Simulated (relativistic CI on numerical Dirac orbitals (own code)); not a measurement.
Method of calculation: Dirac-Coulomb-Breit CI, separate exchange-only KLI orbitals for each configuration, model QED (radiative potential, 1s self-energy scaled to tabulated hydrogen-like ionisation energies up to Z = 110 and extrapolated), unscaled Slater integrals (own radial code, finite nucleus).

The strongest absorption lines from the ground level of an ion, among the configurations computed and to levels below about 718 eV (vacuum wavelength in Å, gf): 22.751 (2), 22.762 (2.6), 25.547 (6.4), 26.587 (1.9), 44.533 (8), 50.266 (2.1), 51.312 (3.9), 52.438 (2.5).

Task: Which ion is it?
A. Fl XLVI
B. Fl XLIV
C. Sg XXXVIII
D. Ds XLII

Result: A. Fl XLVI has 69 electrons and the ground level 5s2.5p6.5d 2D_3/2; the strongest line goes to 5s2.5p6.5f 2F°_5/2. The pattern of lines fixes the number of electrons, and along that sequence the line energies rise steadily with the charge (about as its square where n changes within one kind of shell, about linearly where n is kept but much faster in heavy ions where fine structure, which grows about as Z⁴, sets the gap, and irregularly where shells cross), which fixes Z. Configurations outside the model, such as inner-shell arrays, can give stronger lines. At this charge energies of transitions that change n are usually good to better than 1 %, and those within a shell (Δn = 0) to a few per cent.

LS names give the leading component of a level, which can be under half, so a name can repeat, a term be missing and a line seem to break the LS rules.

The calculation behind this took 2.4 s on one thread of AMD EPYC 7R43 (Zen 3). The host was shared, so the time is rough.
